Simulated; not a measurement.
Input (MP2/def2-TZVP):

Input:
```yaml
crystal:
  periodic: [false, false, false]
  atoms:
    - {symbol: C, position_ang: [0.02588439, 0.01144456, -1.23030756]}
    - {symbol: C, position_ang: [0.01695385, 0.00512397, 0.11335967]}
    - {symbol: C, position_ang: [0.11826473, 0.03420598, 1.38645749]}
    - {symbol: H, position_ang: [-0.96661781, -0.30464710, -1.61705762]}
basis:
  gaussian:
    orbitals: def2-TZVP
total_charge: -1
magnetization: {spin_polarized: false}
correlation: {method: mp2, electrons: outside_noble_gas}
relax: {f_tol: 0.003, max_steps: 100}
```

Output:

```
Functional definition: HF
these checks for a lower state are left out or cut short: cluster_reference
integrals: 0.04 GiB planned
707 factors; integrals over basis functions are off by at most 3.3e-4 eV
mean field: 0.15 GiB planned
mean field evaluation 1: about -3101.4961 eV, gradient 1.9e1 eV
mean field evaluation 2: about -3101.4965 eV, gradient 1.9e1 eV
mean field evaluation 4: about -3103.0190 eV, gradient 4.4e0 eV
mean field evaluation 8: about -3103.1065 eV, gradient 1.5e-1 eV
mean field -3103.10672923 eV, -114.0370689379 hartree, gradient 1.5e-6 eV, S^2 0.000000; 0 other end points of the search recorded, 0 dependent functions left out; unrestricted orbitals would lower it
3 core orbitals not correlated
reference -3103.10672923 eV, -114.0370689379 hartree; 7, 7 occupied and 89, 89 virtual orbitals, 707 factors
densities: 0.15 GiB planned
second order -11.74820565 eV of doubles, -0.00000000 eV of singles
the calculation of the forces begins
relax step   1: F+E_penalty+E_count = -3114.85493488 eV  Δ(F+E_penalty+E_count) = +0.000e0 eV  max|allowed force component| = 6.129e-1 eV/Å  Δτ_max = 0.0000 Å  (44 SCF iters, accepted)
these checks for a lower state are left out or cut short: starts, cluster_reference, orbital_swaps, neighbouring_geometries, increment
integrals: 0.04 GiB planned
707 factors; integrals over basis functions are off by at most 3.4e-4 eV
mean field: 0.15 GiB planned
mean field evaluation 16: about -3103.0966 eV, gradient 6.4e-1 eV
mean field -3103.09810683 eV, -114.0367520707 hartree, gradient 1.4e-6 eV, S^2 0.000000; 0 other end points of the search recorded, 0 dependent functions left out; unrestricted orbitals would lower it
3 core orbitals not correlated
reference -3103.09810683 eV, -114.0367520707 hartree; 7, 7 occupied and 89, 89 virtual orbitals, 707 factors
densities: 0.15 GiB planned
second order -11.76075466 eV of doubles, -0.00000000 eV of singles
the calculation of the forces begins
relax step   2: F+E_penalty+E_count = -3114.85886149 eV  Δ(F+E_penalty+E_count) = -3.927e-3 eV  max|allowed force component| = 2.256e-1 eV/Å  Δτ_max = 0.0058 Å  (42 SCF iters, accepted)
these checks for a lower state are left out or cut short: starts, cluster_reference, orbital_swaps, neighbouring_geometries, increment
integrals: 0.04 GiB planned
707 factors; integrals over basis functions are off by at most 3.5e-4 eV
mean field: 0.15 GiB planned
mean field evaluation 32: about -3103.0939 eV, gradient 1.3e-6 eV
mean field -3103.09390794 eV, -114.0365977640 hartree, gradient 1.3e-6 eV, S^2 0.000000; 0 other end points of the search recorded, 0 dependent functions left out; unrestricted orbitals would lower it
3 core orbitals not correlated
reference -3103.09390794 eV, -114.0365977640 hartree; 7, 7 occupied and 89, 89 virtual orbitals, 707 factors
densities: 0.15 GiB planned
second order -11.76568196 eV of doubles, -0.00000000 eV of singles
the calculation of the forces begins
relax step   3: F+E_penalty+E_count = -3114.85958990 eV  Δ(F+E_penalty+E_count) = -7.284e-4 eV  max|allowed force component| = 3.832e-2 eV/Å  Δτ_max = 0.0042 Å  (42 SCF iters, accepted)
these checks for a lower state are left out or cut short: starts, cluster_reference, orbital_swaps, neighbouring_geometries, increment
integrals: 0.04 GiB planned
707 factors; integrals over basis functions are off by at most 3.5e-4 eV
mean field: 0.15 GiB planned
mean field -3103.09358869 eV, -114.0365860319 hartree, gradient 1.5e-6 eV, S^2 0.000000; 0 other end points of the search recorded, 0 dependent functions left out; unrestricted orbitals would lower it
3 core orbitals not correlated
reference -3103.09358869 eV, -114.0365860319 hartree; 7, 7 occupied and 89, 89 virtual orbitals, 707 factors
densities: 0.15 GiB planned
second order -11.76607954 eV of doubles, -0.00000000 eV of singles
the calculation of the forces begins
relax step   4: F+E_penalty+E_count = -3114.85966823 eV  Δ(F+E_penalty+E_count) = -7.833e-5 eV  max|allowed force component| = 1.784e-2 eV/Å  Δτ_max = 0.0021 Å  (36 SCF iters, accepted)
these checks for a lower state are left out or cut short: starts, cluster_reference, orbital_swaps, neighbouring_geometries, increment
integrals: 0.04 GiB planned
707 factors; integrals over basis functions are off by at most 3.5e-4 eV
mean field: 0.15 GiB planned
mean field -3103.09301841 eV, -114.0365650748 hartree, gradient 1.1e-6 eV, S^2 0.000000; 0 other end points of the search recorded, 0 dependent functions left out
3 core orbitals not correlated
reference -3103.09301841 eV, -114.0365650748 hartree; 7, 7 occupied and 89, 89 virtual orbitals, 707 factors
densities: 0.15 GiB planned
second order -11.76666351 eV of doubles, -0.00000000 eV of singles
the calculation of the forces begins
relax step   5: F+E_penalty+E_count = -3114.85968193 eV  Δ(F+E_penalty+E_count) = -1.370e-5 eV  max|allowed force component| = 1.650e-3 eV/Å  Δτ_max = 0.0009 Å  (37 SCF iters, accepted)
these checks for a lower state are left out or cut short: cluster_reference
integrals: 0.04 GiB planned
707 factors; integrals over basis functions are off by at most 3.5e-4 eV
mean field: 0.15 GiB planned
mean field evaluation 64: about -3103.0930 eV, gradient 2.6e-4 eV
mean field -3103.09301841 eV, -114.0365650748 hartree, gradient 1.1e-6 eV, S^2 0.000000; 1 other end points of the search recorded, 0 dependent functions left out; unrestricted orbitals would lower it
3 core orbitals not correlated
reference -3103.09301841 eV, -114.0365650748 hartree; 7, 7 occupied and 89, 89 virtual orbitals, 707 factors
densities: 0.15 GiB planned
second order -11.76666351 eV of doubles, -0.00000000 eV of singles
the calculation of the forces begins
Total energy: -3114.85968193 eV, -114.4689819831 hartree
Atom 0 at     0.028802     0.012402    -1.240043 Å, force     0.001606     0.000512     0.000530 eV/Å
Atom 1 at     0.012108     0.003567     0.116667 Å, force     0.000118     0.000038    -0.000070 eV/Å
Atom 2 at     0.120881     0.035025     1.392893 Å, force    -0.000074    -0.000024     0.000116 eV/Å
Atom 3 at    -0.967306    -0.304867    -1.617065 Å, force    -0.001650    -0.000526    -0.000577 eV/Å
Dipole moment:    -0.329234    -0.104227    -0.371324 e Å
Checks for a lower state left out: cluster_reference
```
